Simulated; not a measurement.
Reactions of `[BH2][SnH2][NH2]`.

Gas-phase electronic energies from the program, PBE0-D4/def2-TZVP geometries. CBS: MP2 limit from def2 TZ/QZ plus the TZ coupled-cluster correction, frozen cores. This one scheme is used for every species. DFT in def2-TZVPP. def2 core potentials past Kr. For Ge, Sn outer-core shells are correlated without core-valence functions, which leaves a few kJ/mol of doubt a bond. Scalar relativity is left out up to krypton. One conformer a species, not always the lowest.

| reaction | PBE-D4 (kcal/mol) | CCSD(T)/CBS(def2) (kcal/mol) |
| --- | --- | --- |
| `[BH2][SnH2][NH2]` + `N=C(O)[SiH3]` → `B/N=C(/O)[SiH3]` + `[NH2][SnH3]` | -32.6 | -27.9 |
| `[BH2][SnH2][NH2]` + CH₃NH₂ → `N[CH2][SnH2][NH2]` + BH₃ | 5.7 | 3.9 |
| `[BH2][SnH2][NH2]` + CH₃OH → `C[O][SnH2][NH2]` + BH₃ | -5.9 | -8.7 |
| `[BH2][SnH2][NH2]` + `[NH2][AlH][OH]` → `B[O][AlH][NH2]` + `[NH2][SnH3]` | -36.6 | -36.1 |
| `[BH2][SnH2][NH2]` + `N[SiH2]CO` → `BN[SiH2]CO` + `[NH2][SnH3]` | -35.0 | -34.3 |
| `[BH2][SnH2][NH2]` + H₂ → BH₃ + `[NH2][SnH3]` | -4.2 | -5.4 |
| `[BH2][SnH2][NH2]` + `O[CH2][GeH3]` → `BO[CH2][GeH3]` + `[NH2][SnH3]` | -39.4 | -38.3 |
| `[BH2][SnH2][NH2]` + `CCN` → `BNCC` + `[NH2][SnH3]` | -41.6 | -39.9 |

Largest T1 diagnostic: 0.015, for `B/N=C(/O)[SiH3]`.

Wall times of runs on species here (2 to 13 atoms): PBE-D4/def2-TZVPP single point (18 runs), 0.1 to 3.6 s each; PBE0-D4/def2-TZVP vibrational analysis (16 runs), 0.15 s to 3.1 min each. They ran on 2 to 4 threads of various AMD EPYC, Arm Neoverse and Intel Xeon processors (where recorded). Some hosts were shared, so the times are rough. The program was a development build.
